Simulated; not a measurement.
Cu(SMe2)(CN) (C₃H₆CuNS), relaxed as a singlet with RKS r2SCAN-D4/def2-SVP, starting from the GFN2-xTB geometry. Force threshold 0.02 eV/Å.

The relaxation made no stability test and no search for a lower SCF solution. No other spin state of charge 0 was run. Another isomer (singlet) lies 0.34 eV lower at PBE0-D4/def2-TZVP; other spin states weren't run for this one.

Start:

```csv
atom,x (Å),y (Å),z (Å)
C1,0.250,-0.100,1.749
C2,0.826,-1.442,-0.609
C3,-1.715,2.518,-1.848
Cu4,-1.267,0.983,-0.869
N5,-1.975,3.466,-2.453
S6,-0.617,-0.848,0.332
H7,0.970,0.636,1.403
H8,0.745,-0.892,2.305
H9,-0.499,0.377,2.371
H10,1.508,-0.622,-0.813
H11,1.318,-2.217,-0.028
H12,0.456,-1.858,-1.541
```

Estimate the energy that the relaxation releases and the steps that it takes.

7.5 kJ/mol, in 5 steps; 14 s on 4 threads of Arm Neoverse V1 on a shared host. No frequencies were taken in this run, so the end may be a saddle point.

Does the start keep its bonding and symmetry?

By distances, no bond broke or formed. The bond that changes most is Cu4–S6, from 2.28 to 2.20 Å (atoms count from 1). Point group Cs at the start, Cs at the end, both within 0.05 Å.

Predict the relaxed structure.


Cartesian coordinates in Å:
```
C 0.240 -0.077 1.751
C 0.821 -1.434 -0.632
C -1.691 2.453 -1.808
Cu -1.222 0.960 -0.845
N -1.971 3.410 -2.422
S -0.604 -0.802 0.309
H 0.984 0.668 1.437
H 0.714 -0.879 2.335
H -0.534 0.410 2.360
H 1.540 -0.630 -0.843
H 1.299 -2.246 -0.065
H 0.426 -1.832 -1.577
```
Bond lengths: 2 × C–S 1.82 Å; 1 × C–N 1.17 Å; 1 × C–Cu 1.84 Å; 1 × Cu–S 2.20 Å; 6 × C–H 1.10 Å.
